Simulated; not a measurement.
Values are calculated unless marked as measured or tabulated.
Am III, configuration [Rn] 5f7.

Code: a radial shooting solver on a logarithmic mesh with Libxc functionals. Model: scalar-relativistic Kohn-Sham, LDA (Slater exchange, Perdew-Zunger correlation), spin-polarised, spherical densities, point nucleus; open shells are filled with parallel spins first (spin-orbit coupling, left out, can overturn this in heavy ions).

Energy parts (hartree):
| part | energy |
|---|---|
| total | -30375.0263 |
| kinetic | 36290.7200 |
| electron-nucleus | -77392.9715 |
| Hartree | 11212.9010 |
| exchange-correlation | -485.6758 |

Orbitals (lengths in bohr, moments of r in powers of bohr):
orbital  occ.  eigenvalue (hartree)      <r^2>
1s up       1             -4615.055  0.0002383
1s down     1             -4615.055  0.0002383
2s up       1             -874.0053   0.003547
2s down     1             -874.0039   0.003547
2p up       3             -717.2287   0.003233
2p down     3             -717.2273   0.003233
3s up       1             -223.2634    0.02274
3s down     1             -223.2378    0.02274
3p up       3             -180.1233    0.02473
3p down     3             -180.0967    0.02473
3d up       5             -144.6838    0.02064
3d down     5             -144.6623    0.02064
4s up       1             -58.24789     0.1043
4s down     1             -58.22878     0.1043
4p up       3             -44.18410     0.1229
4p down     3             -44.16645     0.1229
4d up       5             -30.73010     0.1335
4d down     5             -30.71075     0.1335
4f up       7             -16.69384     0.1302
4f down     7             -16.66673     0.1300
5s up       1             -13.50006     0.4380
5s down     1             -13.41535     0.4361
5p up       3              -9.07917     0.5616
5p down     3              -8.97228     0.5587
5d up       5              -4.62359     0.7748
5d down     5              -4.49660     0.7709
5f up       7              -0.64046      2.109
5f down     0              -0.51737      2.377
6s up       1              -2.42514      2.127
6s down     1              -2.30124      2.169
6p up       3              -1.38279      3.329
6p down     3              -1.28906      3.468
6d up       0              -0.50686      8.189
6d down     0              -0.46390      9.045
7s up       0              -0.55712      12.49
7s down     0              -0.53109      13.17

The highest occupied level is 5f up at -17.428 eV. For comparison, the ionisation energy in NIST's Atomic Spectra Database is 21.7 eV (semi-empirical). In exact Kohn-Sham theory the highest level is minus the ionisation energy, but local and semilocal functionals leave it too shallow, through self-interaction and a potential that decays too fast; potentials with the right tail come closer. Spin moment in Bohr magnetons: 7. The density falls to 0.001 e/bohr^3 at r = 3.68 bohr.

Cost: the run behind this took 0.51 s on one thread (processor not recorded).
